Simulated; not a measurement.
Problem. The mean radii <r> (bohr) of the occupied orbitals of an atom or ion are listed with their occupations. Method: Dirac Kohn-Sham, XLYP, spin-unpolarised, spherical densities, finite nucleus; Fermi nuclear charge, rms radius of each element as measured or else 0.836 A^(1/3) + 0.57 fm; computed with a radial shooting solver on a logarithmic mesh with Libxc functionals.

| orbital | occ. | <r> |
|---|---|---|
| 1s1/2 | 2 | 0.01344 |
| 2s1/2 | 2 | 0.05561 |
| 2p1/2 | 2 | 0.04494 |
| 2p3/2 | 4 | 0.05530 |
| 3s1/2 | 2 | 0.1448 |
| 3p1/2 | 2 | 0.1359 |
| 3p3/2 | 4 | 0.1545 |
| 3d3/2 | 4 | 0.1332 |
| 3d5/2 | 6 | 0.1387 |
| 4s1/2 | 2 | 0.3146 |
| 4p1/2 | 2 | 0.3126 |
| 4p3/2 | 4 | 0.3493 |
| 4d3/2 | 4 | 0.3456 |
| 4d5/2 | 6 | 0.3566 |
| 4f5/2 | 6 | 0.3448 |
| 4f7/2 | 8 | 0.3502 |
| 5s1/2 | 2 | 0.6537 |
| 5p1/2 | 2 | 0.6790 |
| 5p3/2 | 4 | 0.7582 |
| 5d3/2 | 4 | 0.8469 |
| 5d5/2 | 6 | 0.8750 |
| 6s1/2 | 2 | 1.442 |
| 6p1/2 | 2 | 1.613 |
| 6p3/2 | 4 | 1.861 |
| 7s1/2 | 2 | 4.040 |
| 5f5/2 | 4 | 1.407 |
| 6d3/2 | 1 | 3.175 |

Name the element and its charge. Open shells, if any, fill j = l - 1/2 first.

Solution. Z = 93, neptunium, charge 0: Np in [Rn] 5f4 6d1 7s2. The 1s radius gives Z: for a bare nucleus <r> = (2 gamma + 1)/(2Z) with gamma = sqrt(1 - (Z/c)^2), 0.01327 bohr for Z = 93, and screening makes it slightly larger (0.01344 here). The occupations add up to 93, and the charge is Z minus that.

Run time: the run behind this took 0.31 s (wall time) on one thread (processor not recorded).
